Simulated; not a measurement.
Program: an electronic-structure code.

input.yaml

```yaml
crystal:
  periodic: [false, false, false]
  atoms:
    - { symbol: C, position_ang: [-1.370131, -0.153252, -1.029337] }
    - { symbol: C, position_ang: [-0.66704, -0.139096, 0.313041] }
    - { symbol: C, position_ang: [0.363776, -1.155225, 0.677779] }
    - { symbol: O, position_ang: [0.631083, -2.320488, 0.795538] }
    - { symbol: C, position_ang: [0.841422, 0.243799, 0.487921] }
    - { symbol: O, position_ang: [1.222564, 0.978815, 1.597892] }
    - { symbol: O, position_ang: [1.493119, 0.561044, -0.700389] }
    - { symbol: H, position_ang: [-2.212116, -0.863033, -1.019181] }
    - { symbol: H, position_ang: [-1.763603, 0.84478, -1.280597] }
    - { symbol: H, position_ang: [-0.673507, -0.452629, -1.825507] }
    - { symbol: H, position_ang: [-1.25276, 0.210791, 1.174009] }
    - { symbol: H, position_ang: [0.98343, 1.905576, 1.41869] }
    - { symbol: H, position_ang: [2.424264, 0.30422, -0.595057] }
basis:
  gaussian: { orbitals: cc-pVDZ }
hamiltonian:
  xc: b3lyp
  dispersion: d4
neb:
  order_check: false
  images: 5
  f_tol: 0.03
  max_iterations: 3
  initial_path: idpp
  final_atoms:
    - { symbol: C, position: [-1.27789662, -0.2266383, -1.11287636] }
    - { symbol: C, position: [-0.69691216, -0.09810238, 0.28140867] }
    - { symbol: C, position: [0.28337843, -1.09629345, 0.80675564] }
    - { symbol: O, position: [0.47590449, -2.20978896, 1.21295805] }
    - { symbol: C, position: [0.81049811, 0.2610713, 0.48397836] }
    - { symbol: O, position: [1.03711746, 1.18679827, 1.49716833] }
    - { symbol: O, position: [1.64034687, 0.36326066, -0.62322504] }
    - { symbol: H, position: [-2.12078865, -0.93487121, -1.1208204] }
    - { symbol: H, position: [-1.64641407, 0.74585042, -1.47842103] }
    - { symbol: H, position: [-0.51602602, -0.59233007, -1.81766071] }
    - { symbol: H, position: [-1.34914616, 0.34337009, 1.04689487] }
    - { symbol: H, position: [1.91375831, 0.99271796, 1.86955171] }
    - { symbol: H, position: [1.466681, 1.23025767, -1.03091008] }
```

Launched with:

```bash
$ dft run input.yaml --threads 2 --pin off --max-ram 3072MiB --backend cpu --events-out ev --progress --plain --runs-dir out
```

Question: What does the program answer?

Answer: The input was rejected before any iteration.

```
Error: 13 input errors — fix all and re-run
  1. invalid value for `neb.final_atoms`: atom 0 takes position alone, and under basis.gaussian position_ang alone
  2. invalid value for `neb.final_atoms`: atom 1 takes position alone, and under basis.gaussian position_ang alone
  3. invalid value for `neb.final_atoms`: atom 2 takes position alone, and under basis.gaussian position_ang alone
  4. invalid value for `neb.final_atoms`: atom 3 takes position alone, and under basis.gaussian position_ang alone
  5. invalid value for `neb.final_atoms`: atom 4 takes position alone, and under basis.gaussian position_ang alone
  6. invalid value for `neb.final_atoms`: atom 5 takes position alone, and under basis.gaussian position_ang alone
  7. invalid value for `neb.final_atoms`: atom 6 takes position alone, and under basis.gaussian position_ang alone
  8. invalid value for `neb.final_atoms`: atom 7 takes position alone, and under basis.gaussian position_ang alone
  9. invalid value for `neb.final_atoms`: atom 8 takes position alone, and under basis.gaussian position_ang alone
 10. invalid value for `neb.final_atoms`: atom 9 takes position alone, and under basis.gaussian position_ang alone
 11. invalid value for `neb.final_atoms`: atom 10 takes position alone, and under basis.gaussian position_ang alone
 12. invalid value for `neb.final_atoms`: atom 11 takes position alone, and under basis.gaussian position_ang alone
 13. invalid value for `neb.final_atoms`: atom 12 takes position alone, and under basis.gaussian position_ang alone
```

The B3LYP-D4/cc-pVDZ path search behind this (13 atoms in its input) lasted 0.03 s of wall time on 2 threads of Arm Neoverse V1. The host was shared, so the time is rough. The program was a development build.
